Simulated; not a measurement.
Starting geometry of a relaxation: Al(Me)F2, multiplicity 3.

```xyz
7

Al     0.8575     0.6384     0.0259
C     -0.7431    -0.5436    -0.0151
H     -0.5609    -1.4572    -0.6486
H     -1.6239    -0.0889    -0.4260
H     -0.9585    -0.9317     0.9332
F      0.7581     2.2005    -0.4798
F      2.2709     0.1825     0.6105
```
Charge 0, spin multiplicity 3.

Calculation: PBE/def2-TZVP, unrestricted as run.

After 39 energy evaluations the energy has fallen by 69.7 kcal/mol and it ends as a complex of CH3 + AlF2 (closest contact H4···F6 2.8 Å), SMILES [CH3].[F][Al][F]. Against the intended bonding: No longer counted as bonds: Al1–C2 (1.99 → 2.78 Å). The end point (Cs): minimum of the loosely bound pieces.

Final geometry:
```xyz
7

Al     1.4404     0.7204    -0.4532
C     -0.8979    -0.7213    -0.0128
H     -0.7952    -1.4091    -0.8518
H     -1.5110     0.1712    -0.1237
H     -0.5639    -1.0291     0.9763
F      0.4359     2.0552    -0.6162
F      1.8917     0.2126     1.0815
```

At this level the state lies 80.3 kcal/mol above the end found at multiplicity 1. At the end point <S²> = 2.00. Which piece holds the spin is not read from the run. Distances between the pieces and their soft modes are only loosely converged. Bonds are judged by distance (1.2 times the sum of covalent radii, 1.32 for bridging hydrogen, 1.5 where pieces are held stiffly; atoms across a flat four-ring of two O, N, S or halogen bridges, and doubly bridged s-block atoms, are not joined).
